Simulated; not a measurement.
Results of a calculation; reference values are marked as such.
Task: The mean radii <r> (bohr) of the occupied orbitals of an atom or ion are listed with their occupations. Code: a radial shooting solver on a logarithmic mesh with Libxc functionals. Model: scalar-relativistic Kohn-Sham, SCAN, spin-polarised, spherical densities, finite nucleus; meta-GGA in the generalised Kohn-Sham scheme; Fermi nuclear charge, rms radius of each element as measured or else 0.836 A^(1/3) + 0.57 fm.

| orbital | occ. | <r> |
|---|---|---|
| 1s down | 1 | 0.01200 |
| 1s up | 1 | 0.01200 |
| 2s up | 1 | 0.05030 |
| 2s down | 1 | 0.05030 |
| 2p up | 3 | 0.04810 |
| 2p down | 3 | 0.04810 |
| 3s up | 1 | 0.1300 |
| 3s down | 1 | 0.1300 |
| 3p up | 3 | 0.1363 |
| 3p down | 3 | 0.1363 |
| 3d up | 5 | 0.1247 |
| 3d down | 5 | 0.1247 |
| 4s up | 1 | 0.2793 |
| 4s down | 1 | 0.2793 |
| 4p up | 3 | 0.3044 |
| 4p down | 3 | 0.3044 |
| 4d up | 5 | 0.3148 |
| 4d down | 5 | 0.3147 |
| 4f up | 7 | 0.3048 |
| 4f down | 7 | 0.3048 |
| 5s up | 1 | 0.5679 |
| 5s down | 1 | 0.5674 |
| 5p up | 3 | 0.6427 |
| 5p down | 3 | 0.6424 |
| 5d up | 5 | 0.7413 |
| 5d down | 5 | 0.7417 |
| 6s up | 1 | 1.263 |
| 6s down | 1 | 1.260 |
| 6p up | 3 | 1.629 |
| 6p down | 3 | 1.620 |
| 5f up | 7 | 1.125 |
| 5f down | 5 | 1.126 |
| 6d up | 2 | 4.100 |

Name the element and its charge. Open shells, if any, are filled with parallel spins first.

Result: Z = 100, fermium, charge 0: Fm in [Rn] 5f12 6d2. The 1s radius gives Z: for a bare nucleus <r> = (2 gamma + 1)/(2Z) with gamma = sqrt(1 - (Z/c)^2), 0.01184 bohr for Z = 100, and screening makes it slightly larger (0.01200 here). The occupations add up to 100, and the charge is Z minus that.

Time and hardware: the run behind this took 0.38 s of wall time on one thread (processor not recorded).
